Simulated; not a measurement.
Values are calculated unless marked as measured or tabulated.
Isoelectronic series with 76 electrons, each ion in its NIST ground configuration. Code: a radial shooting solver on a logarithmic mesh with Libxc functionals. Model: scalar-relativistic Kohn-Sham, PBE, spin-polarised, spherical densities, point nucleus; open shells are filled with parallel spins first (spin-orbit coupling, left out, can overturn this in heavy ions). Total energies (hartree) and orbital eigenvalues (eV):

ion        configuration  E (hartree)    5d down      5d up    5p down    4f down
Os     [Xe] 4f14 5d6 6s2  -17253.9427    -4.7891    -7.2211   -49.4412   -51.5196
Pt2+       [Xe] 4f14 5d8  -18412.4692   -25.1356   -26.4960   -76.1780   -90.9392
Hg4+       [Xe] 4f14 5d8  -19618.5163   -56.3850   -57.9474  -115.6901  -146.8269
Pb6+       [Xe] 4f14 5d8  -20872.6970   -94.3711   -96.1074  -162.2427  -212.3912
Po8+       [Xe] 4f14 5d8  -22175.9371  -138.2568  -140.1519  -214.9479  -286.5985
Rn10+      [Xe] 4f14 5d8  -23529.3033  -187.6180  -189.6623  -273.3875  -368.9066
Th14+      [Xe] 4f14 5d8  -26391.3362  -301.8567  -304.1827  -406.6513  -556.6041
U16+       [Xe] 4f14 5d8  -27902.8105  -366.4637  -368.9251  -481.2602  -661.6088
Pu18+      [Xe] 4f14 5d8  -29470.0534  -435.9480  -438.5424  -561.1121  -773.8767
Cm20+      [Xe] 4f14 5d8  -31094.8858  -510.2530  -512.9789  -646.1812  -893.3142
Cf22+      [Xe] 4f14 5d8  -32779.3390  -589.3373  -592.1934  -736.4574  -1019.847
Fm24+      [Xe] 4f14 5d8  -34525.6889  -673.1702  -676.1556  -831.9424  -1153.414
No26+      [Xe] 4f14 5d8  -36336.4997  -761.7290  -764.8432  -932.6469  -1293.964
Rf28+      [Xe] 4f14 5d8  -38214.6784  -854.9972  -858.2400  -1038.589  -1441.456
Sg30+      [Xe] 4f14 5d8  -40163.5450  -952.9634  -956.3345  -1149.792  -1595.850
Hs32+      [Xe] 4f14 5d8  -42186.9233  -1055.619  -1059.119  -1266.285  -1757.114
Ds34+      [Xe] 4f14 5d8  -44289.2604  -1162.961  -1166.589  -1388.101  -1925.217

Estimate the row of Ra12+ ([Xe] 4f14 5d8).

Answer. E (hartree) -24933.9925; 5d down -242.2049; 5d up -244.3922; 5p down -337.3333; 4f down -458.9831.

Timing: 18 timed runs behind this took 0.28 to 2.9 s of wall time each (median 0.29 s), on one thread of Arm Neoverse V2. The hosts were shared with other jobs.
